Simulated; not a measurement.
Reaction (formal exchange of groups at a C–O bond): `BOC=C` + `O[SiH](O)[SiH3]` → `C=C[SiH2][SiH](O)O` + `BO`

Calculated with an electronic-structure code (gas phase, PBE0-D4/def2-TZVP geometries, no zero-point term in ΔE). CCSD(T)/CBS adds triple-zeta CCSD(T) − MP2 to the extrapolated MP2 energy (def2 sets, frozen cores). This one scheme is used for every species. DFT in def2-TZVPP. One conformer a species, not always the lowest.

`BOC=C`:

```xyz
9

B     1.067   -0.106   -1.482
O    -0.075   -0.217   -0.771
C    -0.141    0.106    0.554
C    -1.265   -0.009    1.238
H     1.014   -0.415   -2.633
H     2.066    0.289   -0.946
H     0.793    0.459    0.984
H    -1.285    0.256    2.286
H    -2.174   -0.364    0.770
```

`O[SiH](O)[SiH3]`:

Z-matrix (Å, degrees):
```
Si
O 1 1.647
Si 1 2.344 2 104.5
O 1 1.648 2 112.8 3 -122.1
H 1 1.486 2 110.8 3 123.0
H 2 0.959 1 117.7 3 -172.2
H 3 1.487 1 111.3 2 55.4
H 3 1.490 1 109.9 2 -65.1
H 3 1.489 1 110.0 2 175.9
H 4 0.959 1 117.5 2 65.5
```

`C=C[SiH2][SiH](O)O`:

Cartesian coordinates in Å:
```
C -0.574 0.661 -2.130
C 0.667 0.845 -1.688
Si 1.265 0.350 0.010
Si -0.355 -0.916 1.140
O 0.260 -1.119 2.655
O -1.839 -0.191 1.143
H -0.879 0.967 -3.127
H -1.345 0.201 -1.517
H 1.381 1.318 -2.362
H 1.596 1.571 0.804
H 2.526 -0.437 -0.111
H -0.640 -2.233 0.511
H -0.183 -1.740 3.237
H -1.880 0.722 1.435
```

`BO`:

Z-matrix (Å, degrees):
```
B
O 1 1.348
H 1 1.196 2 116.8
H 1 1.202 2 120.7 3 -180.0
H 2 0.961 1 113.5 3 180.0
```

```tsv
level	ΔE (eV)
PBE0-D4	-0.58
ωB97M-V	-0.60
HF/def2-QZVPP	-0.47
HF/CBS(def2)	-0.47
```

**Question.** What does CCSD(T)/CBS give? (Best estimate.)

**Answer.** The calculation gave: -0.65 eV. The listed levels differ from it by 0.07, 0.05, 0.18, 0.18 eV.

Largest T1 diagnostic among the species: 0.014.

The D4 term adds −0.08 eV with B3LYP and −0.05 eV with PBE0; it sums over pairs of atoms, weighted by their polarisabilities, and B3LYP, whose exchange is more repulsive, gets the larger term. In def2-TZVPP, CCSD(T) changes the Hartree–Fock value by −0.15 eV (the triples alone add −0.01 eV) and MP2 changes it by −0.21 eV.

B3LYP here is the variant with VWN-RPA as its local correlation; programs differ in this.

CCSD(T)/CBS has its own doubt, a few kJ/mol and more with outer-core shells, so smaller differences from it don't rank the levels.

Wall-clock times of runs on species here (5 to 14 atoms): PBE0-D4/def2-TZVPP single point (4 runs), 0.65 to 3.6 s each on 2 to 4 threads, plus one NVIDIA H100 GPU for one of the runs; wB97M-V/def2-TZVPP single point (4 runs), 2.6 to 12 s each on 2 to 4 threads, plus one NVIDIA H100 GPU for one of the runs; PBE0-D4/def2-TZVP relaxation (4 runs), 3.9 s to 1.7 min each on 2 to 4 threads, plus one NVIDIA H100 GPU for 2 of the runs; CCSD(T)/def2-QZVPP single point (2 runs), 33 to 37 s each on 2 threads, plus one NVIDIA H100 GPU for one of the runs. The processor was AMD EPYC 7R13 (where recorded). Some hosts and some GPUs were shared, and the program was a development build.
